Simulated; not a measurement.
Program: an electronic-structure code.

Input file:

```yaml
accuracy: low
crystal:
  lattice:
    - [10.16, 0.0, 0.0]
    - [0.0, 7.184205, 0.0]
    - [0.0, 0.0, 20.388154]
  atoms:
    - { symbol: Th, position: [0.25, 0.25, 0.0490481] }
    - { symbol: Th, position: [0.75, 0.25, 0.0490481] }
    - { symbol: Th, position: [0.25, 0.75, 0.0490481] }
    - { symbol: Th, position: [0.75, 0.75, 0.0490481] }
    - { symbol: Th, position: [0.0, 0.0, 0.137141] }
    - { symbol: Th, position: [0.5, 0.0, 0.137141] }
    - { symbol: Th, position: [0.0, 0.5, 0.137141] }
    - { symbol: Th, position: [0.5, 0.5, 0.137141] }
    - { symbol: Th, position: [0.25, 0.25, 0.2252339] }
    - { symbol: Th, position: [0.75, 0.25, 0.2252339] }
    - { symbol: Th, position: [0.25, 0.75, 0.2252339] }
    - { symbol: Th, position: [0.75, 0.75, 0.2252339] }
    - { symbol: Th, position: [0.0, 0.0, 0.3133267] }
    - { symbol: Th, position: [0.5, 0.0, 0.3133267] }
    - { symbol: Th, position: [0.0, 0.5, 0.3133267] }
    - { symbol: Th, position: [0.5, 0.5, 0.3133267] }
    - { symbol: F, position: [0.2545648, 0.7663128, 0.5527588] }
    - { symbol: H, position: [0.1737274, 0.7967939, 0.572378] }
basis:
  ecutwfc: 420.0
kpoints:
  mp_grid: { grid: [2, 3, 1] }
hamiltonian:
  xc: pbe
scf:
  occupations: { method: fermi_dirac, width: 0.1 }
  lower_state_search: "off"
  max_iter: 97
md:
  timestep: 0.5
  n_steps: 25
  ensemble: langevin
  initial_velocities: zero
  seed: 806167
  initial_site_velocities:
    - { site: 16, velocity: [0.0, 0.0, -0.009821] }
    - { site: 17, velocity: [0.0, 0.0, -0.009821] }
  constraints: [{ sites: [0, 1, 2, 3] }]
```

Command:

```bash
$ dft run input.yaml --threads 4 --pin off --max-ram 10240MiB --backend cpu --events-out ev --progress --plain --runs-dir out
```

Task: Does this input run?

Result: The program refused the input.

```
Error: YAML parse error: error: line 39 column 13: unknown variant `langevin`, expected one of nve, nve_milne, nvt_langevin, nvt_nose_hoover, npt_langevin
  --> <input>:39:13
   |
37 |   timestep: 0.5
38 |   n_steps: 25
39 |   ensemble: langevin
   |             ^ unknown variant `langevin`, expected one of nve, nve_milne, nvt_langevin, nvt_nose_hoover, npt_langevin
40 |   initial_velocities: zero
41 |   seed: 806167
```

The PBE dynamics run behind this (18 atoms in its input) lasted 0.04 s of wall time on 4 threads of AMD EPYC 7B13 (Zen 3). The host was shared with other jobs. The program was a development build.
